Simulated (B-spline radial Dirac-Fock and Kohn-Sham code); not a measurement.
## Ac⁴⁺: input and output of one calculation

ΔSCF core binding energies without Breit or QED terms, calculated with a radial atomic solver. Keys: rel is the Hamiltonian (dirac, or spin-free x2c and nr, where L3 and M5 stand for the whole 2p and 3d shells), method is hf or an exchange,correlation pair (spin-unpolarised, also for the hole states), nuc the nuclear model, radius_factor scales its radius, rmax is the box in bohr, h the logarithmic mesh step, order the B-spline order, points the quadrature points per cell, c_factor scales the speed of light, and damp, ndamp, maxit and tol steer the iteration. The run stops when the commutator error falls below 10·tol·max(1, Z/10), or the numerical noise floor, and the energy has settled to about 1e-8 Ha; the virial ratio is −V/T.

Input (task.json):

```json
{"items": [{"Z": 89, "q": 4, "cfg": [[1, 0, 2], [2, 0, 2], [2, 1, 6], [3, 0, 2], [3, 1, 6], [3, 2, 10], [4, 0, 2], [4, 1, 6], [4, 2, 10], [4, 3, 14], [5, 0, 2], [5, 1, 6], [5, 2, 10], [6, 0, 2], [6, 1, 5]], "A": 227, "rrms": 5.6697, "do": "settings", "holes": ["K", "L3", "M5"],
  "settings": [{"rel": "dirac", "method": "hf", "nuc": "fermi", "radius_factor": 1.0, "rmax": 45.0, "h": 0.9, "order": 8, "points": 10, "c_factor": 1.0, "maxit": 92, "damp": 0.5, "ndamp": 3, "tol": 1e-08}]}]}
```

Command: `python xray2_run.py task.json out`

Ground-state iterations:

```
iter   energy (Ha)        error
   1   -25666.37150581  5.83e+00
   2   -25672.09793186  5.02e-01
   3   -25672.31922592  1.79e-01
   4   -25672.35736810  6.07e-02
   5   -25672.36440238  2.19e-02
   6   -25672.36478933  6.56e-04
   7   -25672.36479074  5.32e-05
   8   -25672.36479076  4.36e-06
   9   -25672.36479076  1.72e-07
```

The ground state converged in 9 iterations, with total energy -25672.36479 Ha, virial ratio 1.85819 and highest orbital energy -57.42 eV. ΔSCF binding energies: K (1s) 107516.0 eV, L3 (2p3/2) 16251.8 eV, M5 (3d5/2) 3438.2 eV.

Task: One setting is unsound. Which, and why?

Result: h is too large to resolve the orbitals. With the default settings (Dirac Hartree-Fock): The ground state converged in 9 iterations, with total energy -25759.39157 Ha, virial ratio 1.83175 and highest orbital energy -55.61 eV. ΔSCF binding energies: K (1s) 107451.9 eV, L3 (2p3/2) 15966.9 eV, M5 (3d5/2) 3270.5 eV.
